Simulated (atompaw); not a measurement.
Building the PAW (atompaw) potential for Pa (LDA (PW92), scalar-relativistic).

* Element: Pa (Z = 91)
* Generator: atompaw 4.2.0.5
* Type: PAW
* Functional: LDA (PW92)
* Relativity: scalar-relativistic
* Frozen core: [Xe] 4f14
* Valence charge: 23
* Reference configuration: 5d10 5f2 6s2 6p6 6d1 7s1.5 7p0 (charge +0.5)
* Partial waves: 6s (bound): rc 2.10 bohr; 7s (bound): rc 3.00 bohr; 6p (bound): rc 2.25 bohr; 7p (bound, empty): rc 3.00 bohr; 5d (bound): rc 1.40 bohr; 6d (bound): rc 1.65 bohr; 5f (bound): rc 1.80 bohr; 5f channel at 3.7 Ry: rc 3.00 bohr
* Local potential: bessel scheme, radius 2.85 bohr
* Core correction: smooth core density matched at 2.60 bohr
* Augmentation charge: gaussian compensation charge, radius 2.65 bohr; PAW radius 3.00 bohr; waves and projectors: custom polynom gramschmidtortho

Poles of the logarithmic derivatives, all-electron (AE) and pseudo (PS). s: poles at -3.5, 2.4 (AE) and -3.5, 2.3 (PS) Ry. p: poles at -1.6, 4.2 (AE) and -1.6, 4.1 (PS) Ry. d: poles at 0.7 (AE) and 0.8 (PS) Ry. f: poles at -0.2, 3.8 (AE) and -0.2, 3.8 (PS) Ry. Test radius 3.01 bohr.

* Cutoffs needed: 90 Ry and 140 Ry (the cutoffs (Ry, on a coarse ladder) from which the occupation-weighted sum of valence levels, in a spherical-Bessel basis at the reference potential, stays within 10 and 1 mRy of its value at 400 Ry)
* Ghost test: no extra level below or beside the all-electron valence levels (s, p, d, f tested) (spherical-Bessel basis up to 400 Ry, 20 bohr box)
* Lowest eigenvalue of the overlap operator: 0.57 (s channel)
* Overlap eigenvalues printed by atompaw (projector basis): 0.00765, 0.366, 0.71, 1.68, 11.9, 19.4, 98.2, 2.19e+03
* Share of each valence orbital outside the PAW sphere: 6s 1 %, 7s 77 %, 6p 5 %, 7p 94 %, 5d 0 %, 6d 47 %, 5f 6 %

Timing: the atompaw run behind this needed 14 s (wall time) on one thread (processor not recorded).
